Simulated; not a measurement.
The numbers below are computed, except where a source is named.
All-electron atom: neutral copernicium in [Rn] 5f14 6d10 7s2 (a chosen configuration; the ground configuration is not known).

Code: a radial shooting solver on a logarithmic mesh with Libxc functionals. Model: scalar-relativistic Kohn-Sham, PBE, spin-polarised, spherical densities, finite nucleus; Fermi nuclear charge, rms radius 6.07 fm (estimated from 0.836 A^(1/3) + 0.57 fm); hard spherical wall at 10 bohr.

Energy parts (hartree):
total: -46909.0737
kinetic: 62071.0895
electron-nucleus: -125017.6018
Hartree: 16720.1325
exchange-correlation: -682.6939

Orbitals (lengths in bohr, moments of r in powers of bohr; <r^-3> diverges for s and p1/2; r(90%) holds 90 % of the orbital's charge):
| orbital | occ. | eigenvalue (hartree) | <r^-3> | <r> | <r^2> | r(90%) |
|---|---|---|---|---|---|---|
| 1s | 2 | -7061.265 | - | 0.009809 | 0.0001407 | 0.0187 |
| 2s | 2 | -1437.235 | - | 0.04119 | 0.002044 | 0.0652 |
| 2p | 6 | -1079.977 | 116100 | 0.04156 | 0.002131 | 0.0684 |
| 3s | 2 | -384.9263 | - | 0.1076 | 0.01331 | 0.159 |
| 3p | 6 | -289.6183 | 30560 | 0.1173 | 0.01600 | 0.176 |
| 3d | 10 | -231.6873 | 2681 | 0.1083 | 0.01369 | 0.167 |
| 4s | 2 | -109.6922 | - | 0.2295 | 0.05948 | 0.328 |
| 4p | 6 | -78.85634 | 8871 | 0.2577 | 0.07541 | 0.371 |
| 4d | 10 | -56.81669 | 733.9 | 0.2662 | 0.08139 | 0.392 |
| 4f | 14 | -36.35373 | 172.2 | 0.2527 | 0.07360 | 0.384 |
| 5s | 2 | -28.25439 | - | 0.4531 | 0.2296 | 0.637 |
| 5p | 6 | -18.00398 | 2530 | 0.5246 | 0.3087 | 0.742 |
| 5d | 10 | -9.99066 | 184.7 | 0.5921 | 0.3968 | 0.852 |
| 5f | 14 | -2.66605 | 31.39 | 0.7094 | 0.5852 | 1.07 |
| 6s | 2 | -4.98339 | - | 0.9272 | 0.9576 | 1.30 |
| 6p | 6 | -2.24680 | 499.5 | 1.166 | 1.525 | 1.66 |
| 6d | 10 | -0.29723 | 19.39 | 1.752 | 3.610 | 2.69 |
| 6f | 0 | 0.19490 | 0.01238 | 6.435 | 43.42 | 8.24 |
| 7s | 2 | -0.34044 | - | 2.460 | 6.886 | 3.63 |
| 7p | 0 | -0.02623 | 21.76 | 4.236 | 20.37 | 6.40 |
| 7d | 0 | 0.11377 | 0.8666 | 6.048 | 39.01 | 8.00 |

The highest occupied level is 6d at -8.088 eV. The density falls to 0.001 e/bohr^3 at r = 4.30 bohr. The pressure on the wall is 0.000806 GPa. The electron density at the nucleus is 4.054e+07 e/bohr^3 (large components only).

The calculation behind this took 0.54 s (wall time) on one thread (processor not recorded).
